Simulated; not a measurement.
Species: No III. Configuration: [Rn] 5f14.

Calculated with a radial shooting solver on a logarithmic mesh with Libxc functionals: scalar-relativistic Kohn-Sham, PBE, spin-polarised, spherical densities, point nucleus.

Energy parts (hartree):
| part | energy |
|---|---|
| total | -36591.7646 |
| kinetic | 45545.7797 |
| electron-nucleus | -94922.8119 |
| Hartree | 13357.1914 |
| exchange-correlation | -571.9238 |

Orbitals (lengths in bohr, moments of r in powers of bohr; r(90%) holds 90 % of the orbital's charge):
orbital  occ.  eigenvalue (hartree)       <r^4>  r(90%)      <r>
1s          2             -5530.423   1.093e-07  0.0217  0.01157
2s          2             -1077.857  0.00001417  0.0763  0.04856
2p          6             -855.0955  0.00001473  0.0770  0.04692
3s          2             -281.0184   0.0004997   0.185   0.1258
3p          6             -220.6922   0.0006589   0.199   0.1329
3d         10             -177.1997   0.0005178   0.188   0.1216
4s          2             -76.00223    0.009610   0.385   0.2698
4p          6             -56.42524     0.01431   0.426   0.2959
4d         10             -39.84755     0.01751   0.450   0.3057
4f         14             -23.29912     0.01738   0.451   0.2945
5s          2             -17.96782      0.1533   0.767   0.5447
5p          6             -11.66576      0.2666   0.882   0.6213
5d         10              -5.93988      0.5103    1.04   0.7162
6s          2              -2.91265       3.800    1.71    1.203
6p          6              -1.49771       11.28    2.26    1.551
5f         14              -0.76909       4.178    1.69    1.048

The highest occupied level is 5f at -20.928 eV. For comparison, the ionisation energy in NIST's Atomic Spectra Database is 25.8 eV (semi-empirical). In exact Kohn-Sham theory the highest level is minus the ionisation energy, but local and semilocal functionals leave it too shallow, through self-interaction and a potential that decays too fast; potentials with the right tail come closer. Summed over all electrons, <r^2> = 51.22 bohr^2, which gives a Langevin (diamagnetic) susceptibility term of -40.6 x 10^-6 cm^3/mol.

Beside tabulated values, note that scalar-relativistic runs lack spin-orbit coupling.

Run time: the run behind this took 0.41 s of wall time on one thread (processor not recorded).
